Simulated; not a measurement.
`C[C@H]1O[C@@H]1Br` + `[SbH3]` → `C[C@H]1O[C@@H]1[SbH2]` + HBr  (formal exchange of groups at a C–Br bond)

Isolated molecules relaxed with PBE0-D4/def2-TZVP; ΔE leaves out vibrations. CBS: MP2 limit from def2 TZ/QZ plus the TZ coupled-cluster correction, frozen cores. DFT in def2-TZVPP. def2 core potentials past Kr. For Br, Sb outer-core shells are correlated without core-valence functions, which leaves a few kJ/mol of doubt a bond. Scalar relativity is left out up to krypton.

| level | ΔE (kJ/mol) |
| --- | --- |
| ωB97X-V | -10.1 |
| SCS-MP2/def2-QZVPP | -19.1 |

Task: What does CCSD(T)/CBS give? (Estimate.)

Result: Computed: -20.0 kJ/mol. The listed levels differ from it by 9.9, 0.9 kJ/mol.

Largest T1 diagnostic among the species: 0.014.

The D4 term adds −4.8 kJ/mol with B3LYP and −2.8 kJ/mol with PBE0; it sums over pairs of atoms, weighted by their polarisabilities, and B3LYP, whose exchange is more repulsive, gets the larger term. In def2-TZVPP, CCSD(T) changes the Hartree–Fock value by −9.1 kJ/mol (the triples alone add −0.4 kJ/mol) and MP2 changes it by −12.0 kJ/mol.

CCSD(T)/CBS has its own doubt, a few kJ/mol and more with outer-core shells, so smaller differences from it don't rank the levels.

B3LYP here is the variant with VWN-RPA as its local correlation; programs differ in this.

Wall times of runs on species here (2 to 12 atoms): PBE0-D4/def2-TZVPP single point (4 runs), 0.35 to 3.8 s each; CCSD(T)/def2-TZVPP single point (4 runs), 0.89 s to 6.9 min each. They ran on 2 to 4 threads of various AMD EPYC and Arm Neoverse processors (where recorded). Some hosts were shared with other jobs. The program was a development build.
